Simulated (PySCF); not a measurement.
Isomers of C7H18P2. Level of theory: PBE0-D3(BJ)/def2-SVP geometry optimisation, gas phase (PySCF 2.14.0). Energies are electronic, without zero-point or thermal terms, for one conformer each. No frequencies were run at this level. Point groups hold within 0.08 Å.

Task: Rank from lowest to highest electronic energy at this level (kJ/mol).
A. `[CH3:1][P:2]([CH2:3][CH2:4][PH2:5])[C:6]([CH3:7])([CH3:8])[CH3:9]` with C1–P2–C3–C4 -62°, P2–C3–C4–P5 -45°, C3–C4–P5–H -158° and -63°
B. `[CH3:1][CH2:2][P:3]([CH2:4][CH2:5][PH2:6])[CH:7]([CH3:8])[CH3:9]` with C1–C2–P3–C4 160°, C2–P3–C4–C5 -82°, P3–C4–C5–P6 -176°, C4–C5–P6–H -76° and -170°, C2–P3–C7–C8 61°
C. `[CH3:1][CH:2]([CH3:3])[P:4]([CH3:5])[CH2:6][P:7]([CH3:8])[CH3:9]` with C1–C2–P4–C5 65°, C2–P4–C6–P7 -176°, P4–C6–P7–C8 -177°

Result: C (0.0), A (38.8), B (45.3).

Neighbours about 10 kJ/mol apart or less (CP(CCP)C(C)(C)C and CCP(CCP)C(C)C) can change places with a better method, another conformer or zero-point energy.

```
         SMILES      E (Eh)  E rel (kJ/mol)  dipole (D)  point group       A, B, C (MHz)
CC(C)P(C)CP(C)C  -959.31359             0.0        1.63           C1  2052, 567.6, 523.5
CP(CCP)C(C)(C)C  -959.29881            38.8        2.17           C1  2076, 598.1, 577.8
  CCP(CCP)C(C)C  -959.29633            45.3        1.59           C1  1578, 548.3, 432.3
```

Task: How do the relative energies change in single points at PBE0/pcSseg-1 (no added dispersion term) on the same geometries?

Result: 
```
         SMILES  PBE0-D3(BJ)/def2-SVP (kJ/mol)  PBE0/pcSseg-1 (kJ/mol)  shift
CC(C)P(C)CP(C)C                            0.0                     0.0    0.0
CP(CCP)C(C)(C)C                           38.8                    47.5   +8.7
  CCP(CCP)C(C)C                           45.3                    47.4   +2.1
```

Each column counts from its own lowest isomer. The lowest isomer stays, but the order above it changes; the largest shift is 8.7 kJ/mol.

Wall times with 27 atoms in the input: PBE0/pcSseg-1 NMR shielding (3 runs), 67 to 75 s each; PBE0-D3(BJ)/def2-SVP geometry optimisation (3 runs), 4.1 to 4.9 min each. They ran on one thread of Arm Neoverse V1 or Arm Neoverse V2. This isn't a like-for-like benchmark. The hosts were shared with other jobs, which can slow a run.
